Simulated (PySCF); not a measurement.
Predicted microwave data (PySCF, PBE0-D3(BJ)/def2-SVP geometry optimisation, gas phase) for one isomer of C2H8O2Si:

```
Rotational constants : A = 3638, B = 3449, C = 3262 MHz
Dipole components    : |μa| = 2.00 D, |μb| = 0.56 D, |μc| = 0.59 D
Inertial defect      : -130.51 u·Å²
κ                    : 0.00
```

Problem. Which candidate fits, each taken in the one conformer that was computed?
A. `[CH3:1][O:2][CH2:3][O:4][SiH3:5]` with C1–O2–C3–O4 -71°, O2–C3–O4–Si5 -52°
B. `[CH3:1][Si:2]([CH3:3])([OH:4])[OH:5]` with C1–Si2–O4–H -13°, C1–Si2–O5–H -83°
C. `[CH3:1][O:2][SiH2:3][O:4][CH3:5]` with C1–O2–Si3–O4 66°, O2–Si3–O4–C5 69°

Solution. B. It is C[Si](C)(O)O, an asymmetric top. The candidates at the same level (rigid rotor, commonest isotopes):

| SMILES | A (MHz) | B (MHz) | C (MHz) | μa (D) | μb (D) | μc (D) | Δ (u·Å²) | point group | rotor |
| --- | --- | --- | --- | --- | --- | --- | --- | --- | --- |
| CO[SiH2]OC | 7012 | 2468 | 2096 | 0.05 | 0.97 | 0.01 | -35.69 | near C2 | asymmetric top |
| C[Si](C)(O)O | 3638 | 3449 | 3262 | 2.00 | 0.56 | 0.59 | -130.51 | – | asymmetric top |
| COCO[SiH3] | 7820 | 2394 | 2139 | 0.74 | 0.13 | 0.33 | -39.43 | C1 | near-prolate asymmetric top |

`CO[SiH2]OC` has A 93 % too high; `COCO[SiH3]` has A 115 % too high. No structure here is proved a minimum.

Timing: 3 timed runs behind this (PBE0-D3(BJ)/def2-SVP geometry optimisation; inputs of 13 atoms) needed 73 s to 2.7 min of wall time each, on one thread of Arm Neoverse V1 or Intel Xeon Platinum 8259CL. The hosts were shared with other jobs.
